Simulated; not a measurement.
A set of 12 reactions (redistribution), with CCSD(T)/CBS values in kJ/mol:

```tsv
reaction	ΔE
`C[N]([GeH3])[SiH2]F` + `[SiH3]C(Cl)Br` → `Cl[CH]([GeH3])Br` + `CN([SiH3])[SiH2]F`	-31.9
`C[Si](C)(N)S` + `[SH][Al]([SH])[SH]` → `C[Si](C)(S)S` + `[NH2][Al]([SH])[SH]`	15.5
`[NH2][SnH2][Cl]` + `IB1BC1` → `[Cl][SnH2][I]` + `NB1BC1`	-141.2
`[BH2][GaH2]` + `CC[SiH2]O` → `O[SiH2][CH2][GaH2]` + `BC`	-101.4
`C[NH][GaH][CH3]` + `O=C=[N][SnH3]` → `C[NH][GaH2]` + `[CH3][SnH2][N]=C=O`	-2.6
`[NH2][Ga]([F])[F]` + `N#[C][Al]([Cl])[Cl]` → `N#[C][Ga]([F])[F]` + `[NH2][Al]([Cl])[Cl]`	-18.3
`S[Si]S` + `BC[SiH2]CC` → `CC[Si]S` + `BC[SiH2]S`	50.4
`N[SiH2]CBS` + `P[SiH2]Cl` → `PBS` + `N[SiH2]C[SiH2]Cl`	10.1
`N[SiH2][Al]([OH])[Cl]` + `[SiH3]SC[SiH2]Cl` → `N[SiH2]CS[SiH3]` + `[OH][Al]([Cl])[SiH2]Cl`	-11.0
`F[SiH](F)N[SiH](Cl)Cl` + `C[SiH2][GeH3]` → `C[SiH2][SiH](Cl)Cl` + `F[SiH](F)[NH][GeH3]`	75.9
`[GaH2][Br]` + `[Li][N](C)C` → `C[N](C)[GaH][Br]` + `[LiH]`	-5.9
`[OH][Al]([Cl])[Br]` + `CO[Si](O)([SiH3])Cl` → `C[O][Al]([OH])[Cl]` + `O[Si]([SiH3])(Cl)Br`	40.0
```

Program: an electronic-structure code. Geometries: PBE0-D4/def2-TZVP. ΔE: electronic, gas phase. CBS: MP2 limit from def2 TZ/QZ plus the TZ coupled-cluster correction, frozen cores. This one scheme is used for every species. DFT in def2-TZVPP. B3LYP here is the variant with VWN-RPA as its local correlation; programs differ in this. def2 core potentials past Kr. For Br, Ga, Ge, I, Li, Sn outer-core shells are correlated without core-valence functions, which leaves a few kJ/mol of doubt a bond. Scalar relativity is left out up to krypton. Each species was taken in one conformer, which may not be the lowest. Close contacts that the SMILES don't draw, and that count in the energies: H···B 1.43 Å in `IB1BC1`; Ga···O 2.24 Å in `O[SiH2][CH2][GaH2]`.

Give the mean, mean absolute and largest difference (level minus CCSD(T)/CBS, kJ/mol) for: PBE0-D4, B3LYP-D4, ωB97X-V, B2PLYP, PBE, r2SCAN, PBE0, MP2/def2-TZVPP, SCS-MP2/def2-TZVPP, CCSD(T)/def2-TZVPP, HF/def2-QZVPP, SCS-MP2/def2-QZVPP, HF/CBS(def2), MP2/CBS(def2). (Best estimate.)

The calculation gave: 
| level | mean | mean absolute | largest |
| --- | --- | --- | --- |
| PBE0-D4 | 0.7 | 3.4 | -8.0 |
| B3LYP-D4 | 0.0 | 4.1 | -16.0 |
| ωB97X-V | -0.4 | 2.1 | -5.7 |
| B2PLYP | 0.2 | 2.6 | 12.3 |
| PBE | 1.9 | 5.3 | 19.1 |
| r2SCAN | 0.4 | 2.8 | 8.8 |
| PBE0 | 1.0 | 4.0 | 15.2 |
| MP2/def2-TZVPP | -0.1 | 3.3 | 16.5 |
| SCS-MP2/def2-TZVPP | -0.4 | 2.6 | 10.6 |
| CCSD(T)/def2-TZVPP | 0.2 | 2.3 | 8.8 |
| HF/def2-QZVPP | -2.2 | 8.1 | -32.3 |
| SCS-MP2/def2-QZVPP | -0.5 | 2.0 | 5.5 |
| HF/CBS(def2) | -2.2 | 8.2 | -32.4 |
| MP2/CBS(def2) | -0.3 | 2.8 | -9.3 |

The largest T1 diagnostic in the set is 0.016, for `PBS` (customary mark 0.02).

CCSD(T)/CBS is a level of theory with its own doubt, and the functionals carry their triple-zeta basis error, so these figures describe this set and don't rank the functionals.

Wall times of runs on species here (2 to 16 atoms): PBE0-D4/def2-TZVPP single point (48 runs), 0.2 to 13 s each on 2 to 4 threads, plus one NVIDIA H100 GPU for 5 of the runs; CCSD(T)/def2-QZVPP single point (7 runs), 0.46 s to 11 min each on 2 threads, plus one NVIDIA H100 GPU for 5 of the runs; PBE0-D4/def2-TZVP relaxation (48 runs), 0.46 s to 2.1 min each on 2 to 4 threads, plus one NVIDIA H100 GPU for 8 of the runs; PBE0-D4/def2-TZVP vibrational analysis (34 runs), 1.3 s to 6.8 min each on 2 to 4 threads, plus one NVIDIA H100 GPU for 4 of the runs. They ran on various AMD EPYC, Arm Neoverse and Intel Xeon processors (where recorded). Some hosts and some GPUs were shared, so the times are rough. The program was a development build.
